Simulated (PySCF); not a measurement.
Species: C2H7BBrN.
Atom-mapped SMILES: `[CH3:1][N:2]([CH3:3])[BH:4][Br:5]` (hydrogens: H6, H7, H8 on C1; H9, H10, H11 on C3; H12 on B4)

Level: PBE0/pcSseg-1 in PySCF, non-relativistic, on one gas-phase PBE0-D3(BJ)/def2-SVP geometry that isn't relaxed in the solvent. The solvent is an IEF-PCM continuum (van der Waals radii × 1.2). The model holds no explicit solvent molecules, cavitation or dispersion. Spin–orbit coupling is left out although an atom past zinc is present.

```json
{"run": "gas", "E − E(gas) (kcal/mol)": "0.00", "HOMO (eV)": "-7.39", "HOMO–LUMO gap (eV)": "7.48", "dipole (D)": "3.13"}
{"run": "P", "E − E(gas) (kcal/mol)": "-1.93", "HOMO (eV)": "-7.32", "HOMO–LUMO gap (eV)": "7.41", "dipole (D)": "3.80"}
{"run": "Q", "E − E(gas) (kcal/mol)": "-2.29", "HOMO (eV)": "-7.32", "HOMO–LUMO gap (eV)": "7.39", "dipole (D)": "3.93"}
```

Question: The runs were made in chloroform and dichloromethane. Which run belongs to which solvent?

Answer: P = chloroform, Q = dichloromethane. The dielectric constants are 4.711 (chloroform), 8.93 (dichloromethane), and the energy falls further as ε rises. In this model the ground state sees the solvent through ε alone.

Question: How constant is the ratio of the lowering to (ε − 1)/(2ε + 1)?

Answer: 
```
        solvent  (ε − 1)/(2ε + 1)  E − E(gas) (kcal/mol)  ratio (kcal/mol)  polarisation term (kcal/mol)
     chloroform             0.356                  -1.93              -5.4                         -2.23
dichloromethane             0.420                  -2.29              -5.4                         -2.71
```

The ratio changes by +0.6 % in size from chloroform to dichloromethane. The polarisation term is half the interaction of the solute with the induced surface charges.

The values belong to the conformer `[CH3:1][N:2]([CH3:3])[BH:4][Br:5]`: C1–N2–B4–Br5 180°.

Run times: 3 timed runs behind this (PBE0/pcSseg-1 NMR shielding; inputs of 12 atoms) took 14 to 21 s of wall time each, on one thread of Arm Neoverse V1. The hosts were shared with other jobs, which can slow a run.
